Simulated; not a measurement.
Reactions of C₃H₇Al (`C=[C](C)[AlH2]`).

Isolated molecules relaxed with PBE0-D4/def2-TZVP; ΔE leaves out vibrations. CBS: MP2 limit from def2 TZ/QZ plus the TZ coupled-cluster correction, frozen cores. This one scheme is used for every species. DFT in def2-TZVPP. B3LYP here is the variant with VWN-RPA as its local correlation; programs differ in this. One conformer a species, not always the lowest. Close contacts that the SMILES don't draw, and that count in the energies: Al···F 1.96 Å in `F[CH](F)[AlH2]`.

```
                                                                             reaction  PBE0-D4 (eV)  B3LYP-D4 (eV)  CCSD(T)/CBS(def2) (eV)
                         `C=[C](C)[AlH2]` + `COC(F)F` → `F[CH](F)[AlH2]` + `C=C(C)OC`          0.59           0.51                    0.56
                            `C=[C](C)[AlH2]` + `[SiH3]S` → `C=C(C)S[SiH3]` + `[AlH3]`          0.41           0.41                    0.42
                                       `C=[C](C)[AlH2]` + H–F → `[F][AlH2]` + propene         -1.86          -1.98                   -1.94
                             `C=[C](C)[AlH2]` + `C=NCO` → `C=NC(C)O` + `C=[CH][AlH2]`         -0.11          -0.13                   -0.17
                                 `C=[C](C)[AlH2]` + `OC=S` → `[AlH2][O]C=S` + propene         -1.34          -1.45                   -1.44
`C=[C](C)[AlH2]` + `B[SiH]([SiH3])O[SiH3]` → `[AlH2][SiH]([SiH3])O[SiH3]` + `BC(=C)C`         -0.43          -0.39                   -0.38
                                         `C=[C](C)[AlH2]` + H₂ → `C=[CH][AlH2]` + CH₄         -0.63          -0.67                   -0.65
                             `C=[C](C)[AlH2]` + `CNC=N` → `C/N=C/NC` + `C=[CH][AlH2]`          0.24           0.21                    0.23
              `C=[C](C)[AlH2]` + orthosilicic acid → `O[Si](O)(O)[O][AlH2]` + propene         -1.58          -1.70                   -1.68
      `C=[C](C)[AlH2]` + `[CH3][AlH][SiH2]S` → `[AlH2][SiH2]S` + `C=[C](C)[AlH][CH3]`          0.01           0.01                    0.01
```

Largest T1 diagnostic: 0.018, for `[AlH2][O]C=S`.

Wall times of runs on species here (2 to 14 atoms): PBE0-D4/def2-TZVPP single point (27 runs), 0.05 to 7 s each on 2 to 4 threads; B3LYP-D4/def2-TZVPP single point (27 runs), 0.1 to 11 s each on 2 to 4 threads; CCSD(T)/def2-TZVPP single point (27 runs), 0.1 s to 11 min each on 2 to 4 threads, plus one NVIDIA H100 GPU for 2 of the runs; PBE0-D4/def2-TZVP vibrational analysis (22 runs), 0.15 s to 6 min each on 2 to 4 threads, plus one NVIDIA H100 GPU for one of the runs. They ran on various AMD EPYC, Arm Neoverse and Intel Xeon processors (where recorded). Some hosts and some GPUs were shared, so the times are rough. The program was a development build.
